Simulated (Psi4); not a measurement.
Two rigid molecules brought together: C3H9Al ··· F2 (SMILES [CH3][Al]([CH3])[CH3] and FF), singlet. Monomers: optimised at B3LYP-D3(BJ) (def2-SVP and def2-TZVP), held rigid. Orientation: lowest of the rigid-body minima from ten starts at GFN2-xTB (searched outside a hard wall at short contacts). Only R, the distance of the centres of mass, is varied, so the lowest point isn't the relaxed dimer. The shortest distances reach bonding range, where SAPT0 and rigid monomers are unreliable.

PBE/def2-TZVP, counterpoise-corrected (Psi4); PBE-D3(BJ)/def2-TZVP, counterpoise-corrected (Psi4); SAPT0/jun-cc-pVDZ, frozen core (Psi4).

Interaction energies in kcal/mol; the last columns give the difference from SAPT0:

```
R / Å  PBE/def2-TZVP  PBE-D3(BJ)/def2-TZVP  SAPT0/jun-cc-pVDZ  PBE/def2-TZVP − SAPT0/jun-cc-pVDZ  PBE-D3(BJ)/def2-TZVP − SAPT0/jun-cc-pVDZ
-----  -------------  --------------------  -----------------  ---------------------------------  ----------------------------------------
2.13           16.52                 14.99              39.08                             -22.55                                    -24.09
2.27            5.07                  3.61              21.38                             -16.30                                    -17.76
2.54           -1.78                 -3.08               6.54                              -8.32                                     -9.62
2.70           -2.39                 -3.59               3.03                              -5.42                                     -6.62
2.94           -2.09                 -3.14               0.62                              -2.71                                     -3.76
3.09           -1.73                 -2.69              -0.04                              -1.69                                     -2.65
3.43           -1.04                 -1.80              -0.54                              -0.50                                     -1.26
3.68           -0.71                 -1.33              -0.53                              -0.17                                     -0.79
4.19           -0.33                 -0.72              -0.35                               0.02                                     -0.37
4.93           -0.10                 -0.28              -0.14                               0.05                                     -0.13
5.88           -0.01                 -0.08              -0.05                               0.04                                     -0.03
7.20            0.01                 -0.02              -0.01                               0.02                                      0.00
```

PBE/def2-TZVP is furthest from SAPT0/jun-cc-pVDZ at 2.13 (-22.55 kcal/mol, below); its mean absolute difference over the points is 4.82 kcal/mol.

PBE-D3(BJ)/def2-TZVP is furthest from SAPT0/jun-cc-pVDZ at 2.13 (-24.09 kcal/mol, below); its mean absolute difference over the points is 5.59 kcal/mol.
